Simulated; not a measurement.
Problem. Coulomb parameter of the 5f shell of neutral uranium in the model configuration [Rn] 5f2.5 6d1.5 7s2, as a second difference U = [E(n + 0.25) + E(n - 0.25) - 2 E(n)] / (0.25)^2 with all orbitals relaxed. "Bare": the charge of the atom changes with n. "Screened": the 6d shell takes up the change at fixed total charge, which measures U(5f,5f) + U(6d,6d) - 2 U(5f,6d). Method: scalar-relativistic Kohn-Sham, PBEsol, spin-unpolarised, spherical densities, point nucleus; computed with a radial shooting solver on a logarithmic mesh with Libxc functionals. Estimate both.

Solution. U(bare) = 9.605 eV, U(screened by 6d) = 2.244 eV, against the Slater integral F0(5f,5f) = 17.316 eV with frozen orbitals. The step up makes a negative ion, whose loosely bound charge lowers the bare value.

Timing: 5 timed runs behind this needed 0.22 to 0.42 s of wall time each (median 0.27 s), on one thread (processor not recorded).
